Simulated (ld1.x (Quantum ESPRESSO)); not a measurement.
## LDA (PZ) RRKJ dataset for palladium (Pd), scalar-relativistic all-electron reference.

* Element: Pd
* Generator: ld1.x (Quantum ESPRESSO) 7.5
* Type: norm-conserving RRKJ (Kleinman–Bylander form)
* Functional: LDA (PZ)
* Relativity: scalar-relativistic
* Frozen core: [Ar] 3d10 4s2
* Valence charge: 16
* Reference configuration: 4p6 4d10 5s0 5p0
* Partial waves: 4p (bound): rc 1.35 bohr; 4d (bound): rc 1.55 bohr; 5s (bound, empty): rc 2.80 bohr
* Local potential: the s channel
* Core correction: none
* rho0: 0.005

All-electron outer shells of the reference configuration (LDA (PZ), scalar-relativistic, ld1.x):

```csv
shell,level (eV),outermost node (bohr),outermost maximum (bohr)
3d,-325.96,–,0.28
4s,-85.44,0.45,0.85
4p,-51.36,0.46,0.91
4d,-4.31,0.45,1.10
5s,-3.62,1.15,2.64
5p,-0.36,1.31,4.09
```

Calculated quality:

```json
{
 "Cutoffs needed": "80 Ry and 120 Ry (the cutoffs (Ry, on a coarse ladder) from which the occupation-weighted sum of valence levels, in a spherical-Bessel basis at the reference potential, stays within 10 and 1 mRy of its value at 400 Ry)",
 "Ghost test": "no extra level below or beside the all-electron valence levels (p, d, s, f tested) (spherical-Bessel basis up to 400 Ry, 20 bohr box)",
 "Largest excitation error": "-1464 meV (all-electron minus pseudo) for 4p6 4d6 5s0 5p0, out of 7 test configurations"
}
```

Generation and tests took about 2.1 s on one core of a shared server CPU.
